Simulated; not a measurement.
`CO[Si](Cl)(Cl)Cl` + H–F → `CO[Si](F)(Cl)Cl` + HCl at 700 K and 1 bar (ligand exchange at the Si–Cl bond).

Program: an electronic-structure code. Geometries: PBE0-D4/def2-TZVP. ΔE: electronic, gas phase. CCSD(T)/CBS adds triple-zeta CCSD(T) − MP2 to the extrapolated MP2 energy (def2 sets, frozen cores). This one scheme is used for every species. One conformer a species, not always the lowest.

```
           species  CCSD(T)/CBS energy (Eh)  H − E (kJ/mol)  S (J/(mol·K))
`CO[Si](Cl)(Cl)Cl`              -1783.64494           207.7          505.7
               H–F               -100.39570            45.2          198.5
 `CO[Si](F)(Cl)Cl`              -1423.67729           209.0          494.2
               HCl               -460.38127            38.4          211.8
```

H − E and S are ideal-gas, rigid-rotor, harmonic terms from PBE0-D4/def2-TZVP, for one conformer and one mirror image of each species. 1 Eh = 2625.50 kJ/mol, R = 8.31446 J/(mol·K).

Question: By hand: ΔE, ΔH, ΔS and ΔG.

Answer: ΔE = (-1423.67729) + (-460.38127) − (-1783.64494) − (-100.39570) = -0.01792 Eh = -47.0 kJ/mol. Δ(H − E) = 209.0 + 38.4 − 207.7 − 45.2 = -5.5, so ΔH = -52.5 kJ/mol. ΔS = 494.2 + 211.8 − 505.7 − 198.5 = 1.8 J/(mol·K). ΔG = -52.5 − 700 × (1.8)/1000 = -53.8 kJ/mol.

Question: By hand: the equilibrium constant, and the temperature at which ΔG would vanish if ΔH and ΔS stayed fixed.

Answer: log₁₀ K = −ΔG/(RT ln 10) = 4.0. ΔH and −TΔS have one sign here, so there is no such temperature.

The number of gas molecules stays the same, so ΔS is small and ΔH decides. A doubt of 5 kJ/mol in ΔE shifts log₁₀ K by 0.4 here. Other conformers and mirror images would add mixing entropy, several J/(mol·K) or more a flexible species. Modes under 60 cm⁻¹, often nearly free rotors, make the harmonic entropy too high. These are equilibria of isolated gas molecules and say nothing of rates. Largest T1 diagnostic: 0.010 (customary marks: 0.02 for closed shells, 0.045 for open ones).

ΔS is within the doubt of such terms, so its sign, and with it that verdict, could turn.

Wall-clock times of runs on species here (2 to 9 atoms): PBE0-D4/def2-TZVP relaxation (4 runs), 0.65 to 37 s each; PBE0-D4/def2-TZVP vibrational analysis (4 runs), 1.2 s to 3.6 min each. They ran on 2 to 4 threads of Arm Neoverse V1 (where recorded). Some hosts were shared, so the times are rough. The program was a development build.
